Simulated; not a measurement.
A made-up structure of C2H5BO, singlet:

```
9
angstrom
B -0.7389 1.0377 -0.4408
C -0.2523 0.5199 0.5792
C 0.5731 -0.4075 0.3063
O 0.5656 -0.9561 -1.1177
H -1.1797 1.4878 -1.2783
H -0.4959 0.8111 1.6920
H 1.6158 0.0427 0.4775
H 0.2449 -1.1231 1.0580
H -0.3328 -1.4125 -1.2761
```

It is relaxed with PBE-D4/def2-SVP and then PBE0-D4/def2-TZVP. Atoms count as bonded within 1.22 times the sum of their covalent radii (H–H: 0.88 Å). The end point is not checked to be a true minimum.

Task: Does its bonding change? (A judgement: the text doesn't fix the answer.)

Result: Computed: Yes. Formed: B1–O4; broken: none.

Where it ends: The first stage lowers the energy by 3.51 eV in 15 steps. It ends as C₂H₅BO ([BH]1[CH][CH2][OH]1):
```xyz
9
angstrom
B -0.7160 0.7903 -0.5863
C -0.3029 0.6750 0.7680
C 0.6002 -0.4624 0.4692
O 0.3010 -0.4175 -1.0073
H -1.3485 1.2794 -1.4634
H -0.4249 1.1596 1.7220
H 1.6824 -0.3264 0.5672
H 0.3305 -1.4636 0.8315
H -0.1217 -1.2345 -1.3008
```

Labels in which every atom is bracketed show which atoms are joined, not bond orders.

For scale, one of the runs: PBE0-D4/def2-TZVP relaxation, 154 basis functions, launched by `dft run in.yaml --threads 2 --pin off --events-out ev --progress --plain --max-ram 4352MiB`. The run took about 26 s on 2 CPU threads of an Arm Neoverse V1 (shared host).
